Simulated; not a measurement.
Values are calculated unless marked as measured or tabulated.
Fractional charge and spin in the 7s shell of uranium: the spin-up occupation runs from 0 to 1 and the spin-down occupation from 0 to 1; the fullest corner is U, [Rn] 5f(up 1.5, down 1.5) 6d(up 0.5, down 0.5) 7s(up 1, down 1). Code: a radial shooting solver on a logarithmic mesh with Libxc functionals. Model: scalar-relativistic Kohn-Sham, SCAN, spin-polarised, spherical densities, finite nucleus; meta-GGA in the generalised Kohn-Sham scheme; Fermi nuclear charge, rms radius of each element as measured or else 0.836 A^(1/3) + 0.57 fm. Energy (eV) minus the two flat planes that join the four corners (they meet along the diagonal where the two added fractions sum to one electron); zero is where a piecewise linear energy would lie.

| down \ up | 0 | 0.25 | 0.5 | 0.75 | 1 |
|---|---|---|---|---|---|
| 0 | 0.000 | -0.412 | -0.550 | -0.423 | 0.000 |
| 0.25 | -0.412 | -0.433 | -0.189 | 0.317 | -0.363 |
| 0.5 | -0.550 | -0.189 | 0.437 | -0.156 | -0.480 |
| 0.75 | -0.423 | 0.317 | -0.156 | -0.390 | -0.364 |
| 1 | 0.000 | -0.363 | -0.480 | -0.364 | 0.000 |

Corners above the fullest one (they belong to U+ and the next ion): (up 1, down 0) 6.456 eV, (up 0, down 1) 6.456 eV, (up 0, down 0) 18.791 eV. With half an added electron in each spin the energy lies 0.437 eV from the planes, and with half an added electron in spin up alone -0.550 eV. The planes are only a guide here: the flat-plane condition holds for ground states with one frontier orbital, while this shell lies below other occupied shells, so the corners above the fullest one are inner-hole states and not the ground states of those ions.

Cost: 15 timed runs behind this needed 0.41 to 0.45 s of wall time each (median 0.42 s), on one thread (processor not recorded).
